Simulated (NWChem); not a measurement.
|  | SMILES | formula | geometry optimised at |
|---|---|---|---|
| A | CC[Si@@H](F)Cl | C2H6ClFSi | PBE0/def2-SVP |
| B | [CH3][AlH][SH] | CH5AlS | B3LYP/6-31G* (spherical d) |
| C | B([AsH2])F | BAsH3F | PBE0/def2-SVP |
| D | [NH2][In]([Br])[OH] | InNH3OBr | PBE0/def2-SVP |

Rank by lowest singlet excitation energy, lowest first, as NWChem gives it at PBE/def2-SVP, TDA; def2 core potentials past Kr. Flexible species stand in one conformer each, which need not be the lowest.

D (3.90 eV), C (4.75 eV), B (5.38 eV), A (7.51 eV)
